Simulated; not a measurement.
`CS[Si](F)(F)Cl` + `[OH][W]([OH])([OH])([OH])=[S]` → `C[O][W]([OH])([OH])([OH])=[S]` + `F[Si](F)(S)Cl`  (substitution at a C–S bond)

Calculated with an electronic-structure code (gas phase, PBE0-D4/def2-TZVP geometries, no zero-point term in ΔE). CCSD(T)/CBS is the MP2 limit (def2-TZVPP, def2-QZVPP) plus CCSD(T) − MP2 in def2-TZVPP, frozen cores. Functionals use def2-TZVPP. B3LYP here is the variant with VWN-RPA as its local correlation; programs differ in this. Elements past krypton have def2 core potentials. For W outer-core shells are correlated without core-valence functions, which leaves a few kJ/mol of doubt a bond. One conformer a species, not always the lowest.

```
          level  ΔE (kcal/mol)  difference from CCSD(T)/CBS
         PBE-D4            6.1                          0.0
        PBE0-D4            6.3                          0.2
       B3LYP-D4            5.2                         -0.9
       BHLYP-D4            5.1                         -1.0
        ωB97M-V            6.3                          0.2
           PBE0            6.3                          0.2
   MP2/def2-SVP            1.8                         -4.3
CCSD/def2-TZVPP            4.7                         -1.4
  HF/def2-QZVPP            4.4                         -1.7
 CCSD/CBS(def2)            6.2                          0.1
    CCSD(T)/CBS            6.1                            0
```

Largest T1 diagnostic among the species: 0.022, so the coupled-cluster value is less sure than usual.

Leaving LDA and LC-ωPBE aside and taking each functional with its dispersion term where it has one, the values, not all of them listed here, spread over 1.8 kcal/mol, from CAM-B3LYP-D4 to revPBE-D4. LDA lies −1.0 kcal/mol from PBE without D4. At CCSD(T), def2-SVP lies −5.4 kcal/mol from the extrapolated value and def2-TZVPP −1.5 kcal/mol.

CCSD(T)/CBS has its own doubt, a few kJ/mol and more with outer-core shells, so smaller differences from it don't rank the levels.

Wall times of runs on species here (6 to 13 atoms): revPBE-D4/def2-TZVPP single point (4 runs), 1.6 to 7.5 s each on 2 to 4 threads, plus one NVIDIA H100 GPU for 2 of the runs; PBE0-D4/def2-TZVP vibrational analysis (4 runs), 58 s to 2.7 min each on 2 to 4 threads, plus one NVIDIA H100 GPU for 2 of the runs. They ran on AMD EPYC 7R13 or Arm Neoverse V1 (where recorded). Some hosts and some GPUs were shared with other jobs. The program was a development build.
